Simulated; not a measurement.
C10H15Br3Zr⁺, that is ZrCp*Br3 with one electron fewer. Charge 1, multiplicity 2. Geometry PBE-D4/def2-SVP, that of the neutral singlet.

Cartesian coordinates in Å:
```
Zr -0.052 1.733 -0.708
C 1.745 0.381 2.098
C 0.789 0.080 0.983
C -0.645 0.088 1.079
C -1.439 0.510 2.280
C -1.177 -0.440 -0.149
C -2.618 -0.742 -0.433
C -0.071 -0.758 -1.010
C -0.173 -1.441 -2.341
C 1.143 -0.428 -0.315
C 2.540 -0.644 -0.817
H 1.941 -0.544 2.683
H 1.344 1.141 2.795
H 2.717 0.755 1.724
H -2.458 0.839 2.003
H -0.953 1.344 2.823
H -1.540 -0.334 2.998
H -2.860 -0.638 -1.508
H -2.852 -1.788 -0.140
H -3.299 -0.073 0.126
H -1.085 -1.142 -2.894
H -0.218 -2.543 -2.202
H 0.695 -1.217 -2.989
H 2.587 -0.619 -1.922
H 2.926 -1.633 -0.486
H 3.239 0.125 -0.434
Br -2.376 2.737 -0.721
Br 0.781 1.862 -3.095
Br 1.368 3.389 0.574
```

In the def2 sets Zr takes a core potential; there is no spin–orbit coupling. Single mean-field runs in def2-TZVP are fitted with def2-universal-jkfit. At PBE-D4/def2-TZVP the gap within one spin of the charge 1 doublet nearly closes, so an electron or hole may be smeared out by delocalisation error.

Estimate the α-spin orbital energies around the gap (eV) with PBE-D4/def2-TZVP, PBE0-D4/def2-TZVP.


```json
{"orbital": "HOMO−5", "PBE-D4/def2-TZVP": "-11.31", "PBE0-D4/def2-TZVP": "-12.49"}
{"orbital": "HOMO−4", "PBE-D4/def2-TZVP": "-10.97", "PBE0-D4/def2-TZVP": "-12.20"}
{"orbital": "HOMO−3", "PBE-D4/def2-TZVP": "-10.94", "PBE0-D4/def2-TZVP": "-12.12"}
{"orbital": "HOMO−2", "PBE-D4/def2-TZVP": "-10.60", "PBE0-D4/def2-TZVP": "-11.77"}
{"orbital": "HOMO−1", "PBE-D4/def2-TZVP": "-10.58", "PBE0-D4/def2-TZVP": "-11.66"}
{"orbital": "HOMO", "PBE-D4/def2-TZVP": "-10.24", "PBE0-D4/def2-TZVP": "-11.35"}
{"orbital": "LUMO", "PBE-D4/def2-TZVP": "-6.87", "PBE0-D4/def2-TZVP": "-6.18"}
{"orbital": "LUMO+1", "PBE-D4/def2-TZVP": "-6.85", "PBE0-D4/def2-TZVP": "-6.16"}
{"orbital": "LUMO+2", "PBE-D4/def2-TZVP": "-6.46", "PBE0-D4/def2-TZVP": "-5.68"}
{"orbital": "LUMO+3", "PBE-D4/def2-TZVP": "-5.27", "PBE0-D4/def2-TZVP": "-4.56"}
{"orbital": "LUMO+4", "PBE-D4/def2-TZVP": "-5.12", "PBE0-D4/def2-TZVP": "-4.39"}
{"orbital": "LUMO+5", "PBE-D4/def2-TZVP": "-4.26", "PBE0-D4/def2-TZVP": "-3.41"}
{"orbital": "β HOMO", "PBE-D4/def2-TZVP": "-10.14", "PBE0-D4/def2-TZVP": "-11.23"}
{"orbital": "β LUMO", "PBE-D4/def2-TZVP": "-10.17", "PBE0-D4/def2-TZVP": "-9.75"}
```

Wall time of the runs with 29 atoms in the input: PBE-D4/def2-TZVP single point, 24 s; PBE0-D4/def2-TZVP single point, 35 s. They ran on one NVIDIA H100 GPU, with 2 threads of AMD EPYC 7R13. Launch command: `dft run in.yaml --threads 2 --pin off --events-out ev --progress --plain --max-ram 32768MiB --backend cuda --devices 0, --max-vram 18GiB`. Each time covers all that its run computed. The hosts and some GPUs were shared, so the times are rough. The program was a development build.
